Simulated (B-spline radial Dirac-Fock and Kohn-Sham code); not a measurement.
**Ts 4f5/2: cross section and angular parameters**

System: the free tennessine atom in the configuration [Rn] 5f14 6d10 7s2 7p5 (predicted ground configuration); threshold 1282.8 eV (orbital energy of the model). Level of theory: Dirac-Hartree-Slater photoionisation with a Latter tail; cross sections with all multipoles, angular parameters from the dipole term and its interference with E2; a radial finite-basis atomic code.

Input file task.json (cfg lists n, l and occupation; rrms is the nuclear radius in fm):

```json
{"items": [{
  "Z": 117,
  "q": 0,
  "cfg": [[1, 0, 2], [2, 0, 2], [2, 1, 6], [3, 0, 2], [3, 1, 6], [3, 2, 10], [4, 0, 2], [4, 1, 6], [4, 2, 10], [4, 3, 14], [5, 0, 2], [5, 1, 6], [5, 2, 10], [5, 3, 14], [6, 0, 2], [6, 1, 6], [6, 2, 10], [7, 0, 2], [7, 1, 5]],
  "A": 294,
  "rrms": 6.1289,
  "do": "xps",
  "hv": [62.4, 68.0, 76.0, 83.5, 97.2, 113.0, 120.0, 200, 300, 400, 591.0, 710.0, 997.0, 1140.0, 1150.0, 1380.0, 1486.9, 1530.0, 1630.0, 1880.0, 2000, 3680.0, 4200.0, 4750.0, 6000, 9251.7, 11000.0, 11100.0, 12000, 14100.0]
}]}
```

Command: `python xray2_run.py task.json out`

For linearly polarised light dσ/dΩ = σ/(4π) [1 + β P₂(cos θ) + (δ + γ cos²θ) sin θ cos φ], with θ from the polarisation vector and φ the angle between the beam and the projection of the electron momentum on the plane normal to the polarisation.

| hν (eV) | σ (kb) | β | γ | δ |
| --- | --- | --- | --- | --- |
| 1380 | 1420 | 0.809 | -0.008 | -0.001 |
| 1486.9 | 978 | 0.440 | -0.049 | -0.008 |
| 1530 | 905 | 0.392 | -0.059 | -0.012 |
| 1630 | 774 | 0.375 | -0.078 | -0.020 |
| 1880 | 551 | 0.501 | -0.119 | -0.019 |
| 2000 | 474 | 0.570 | -0.131 | -0.013 |
| 3680 | 87.3 | 1.020 | 0.108 | 0.084 |
| 4200 | 58.1 | 1.061 | 0.228 | 0.105 |
| 4750 | 39.3 | 1.086 | 0.355 | 0.125 |
| 6000 | 18.2 | 1.103 | 0.631 | 0.166 |
| 9251.7 | 4.00 | 1.056 | 1.208 | 0.259 |
| 11000 | 2.12 | 1.019 | 1.453 | 0.305 |
| 11100 | 2.05 | 1.017 | 1.466 | 0.308 |
| 12000 | ? | ? | ? | ? |
| 14100 | 0.830 | 0.953 | 1.809 | 0.384 |

Question: Give the values at 12000 eV.

Answer: σ = 1.53 kb, β = 0.997, γ = 1.578, δ = 0.331.

Values without a named source are computed, but for edge energies of neutral atoms, which are taken from tables.
